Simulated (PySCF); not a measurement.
**Relativistic effects on the NMR shieldings of WCp(NO)2H ([H][W-]1234(<-[N]#[O+])(<-[N]#[O+])<-[cH]5[cH]->1[cH]->2[cH-]->3[cH]->45, C5H6N2O2W)**

Bonds: W1-C2, W1-C3, W1-C4, W1-C5, W1-C6, W1-N12, W1-N14, C2-C3, C2-C6, C3-C4, C4-C5, C5-C6, N12-O13, N14-O15. W1 carries H16; C2 carries H7; C3 carries H8; C4 carries H9; C5 carries H10; C6 carries H11.

Method: GIAO shieldings at PBE0/pcSseg-1 (x2c-TZVPall-2c with s functions decontracted on W), isolated molecule, Gaussian nuclear model, PBE0-D3(BJ)/def2-SVP geometry; PySCF integrals, density fitting.

Equivalent atoms are averaged.

Isotropic shieldings, spin-free X2C:
```json
{"atoms": "W1", "σ (ppm)": "4224"}
{"atoms": "O13/O15", "σ (ppm)": "-434.5"}
{"atoms": "N12/N14", "σ (ppm)": "-316.4"}
{"atoms": "C2/C3/C4/C5/C6", "σ (ppm)": "85.5"}
{"atoms": "H7/H8/H9/H10/H11", "σ (ppm)": "25.49"}
{"atoms": "H16", "σ (ppm)": "32.08"}
```

(1) What does spin–orbit coupling add to each value?

(2) How much does spin–orbit coupling lower the total energy, and what happens to the HOMO–LUMO gap?

Results:

(1) 
```
           atoms  place against the nearest atom past Zn  spin change  σ, full (ppm)
              W1                                  itself        +3496           7720
         O13/O15                            2 bonds away        +11.5         -423.0
         N12/N14                                  bonded         +8.3         -308.1
  C2/C3/C4/C5/C6                                  bonded         +0.3           85.8
H7/H8/H9/H10/H11                            2 bonds away        -0.21          25.28
             H16                                  bonded        -2.38          29.70
```

Spin change: spin–orbit X2C less spin-free X2C; at a heavy nucleus it also holds the spin-dependent field terms, which shield all compounds of the element alike (a few ppm at F already). Among H and C the largest spin change is at H16 (bonded): deshielded by 2.38 ppm, so its chemical shift rises against a spin-free estimate.

(2) With screened-nuclear spin–orbit coupling the energy falls by 323.3 eV, nearly all of it in the cores of the heavy atoms; the gap goes from 3.69 to 3.67 eV.

Timing: of two timed runs behind this (inputs of 16 atoms), the shorter needed 7.1 min of wall time and the longer 29 min, on one thread of Intel Xeon Platinum 8259CL. The hosts were shared with other jobs, which can slow a run.
